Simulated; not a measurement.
Values are calculated unless marked as measured or tabulated.
Kinetic energies: the exact non-interacting value of the Kohn-Sham orbitals and orbital-free approximations, as 100 (|E| - |E exact|)/|E exact|, negative where the magnitude is too small. Species: Po+ [Hg] 6p3; Xe [Xe]. Code: a radial shooting solver on a logarithmic mesh with Libxc functionals. Model: non-relativistic Kohn-Sham, PBE, spin-polarised, spherical densities, point nucleus. Every spin shell is full or empty, so the densities are truly spherical. Functionals are evaluated on that one density, not self-consistently.

functional           Po+       Xe
exact (hartree)  20675.3  7231.63
Thomas-Fermi       -4.53    -5.19
TF + vW           +30.29   +35.33
LC94               +0.03    +0.06
Thakkar            -0.78    -0.61
Pearson            -0.81    -0.91
LKT               +15.63   +18.61
PG1               +12.18   +14.60
Ernzerhof          -0.46    -0.42

Of two timed runs behind this, the shorter needed 0.24 s of wall time and the longer 0.34 s, on one thread (processor not recorded).
